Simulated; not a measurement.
Results of a calculation; reference values are marked as such.
Ga3+, 28 electrons, occupied as [Ar] 3d10. Code: a radial shooting solver on a logarithmic mesh with Libxc functionals. Model: scalar-relativistic Kohn-Sham, SCAN, spin-unpolarised, spherical densities, finite nucleus; meta-GGA in the generalised Kohn-Sham scheme; Fermi nuclear charge, rms radius 3.9973 fm.

Normalised radial functions P(r) = r R(r), r in bohr:

r,3p
0.002775,0.0029
0.003613,0.0047
0.004743,0.0078
0.006176,0.0127
0.008106,0.0208
0.01056,0.0335
0.01385,0.0541
0.01804,0.0851
0.02368,0.1331
0.03083,0.2003
0.04047,0.2948
0.0527,0.4099
0.06917,0.5412
0.09007,0.6508
0.1182,0.6916
0.154,0.5939
0.2021,0.2945
0.2631,-0.1829
0.3454,-0.7493
0.4497,-1.1767
0.5903,-1.3084
0.7686,-1.1120
1.009,-0.7267
1.314,-0.3689
1.724,-0.1322
2.245,-0.0327
2.947,-0.0046
3.838,-0.0003
5.037,0.0000
6.559,0.0000

3p: eigenvalue -135.49 eV, 1 radial node at r = 0.240 bohr, <r> = 0.678 bohr, 90 % of the charge inside 1.04 bohr.

Empty levels of this run are not shown, since the potential may be unsettled where no density lies.

The run behind this needed 0.12 s (wall time) on one thread (processor not recorded).
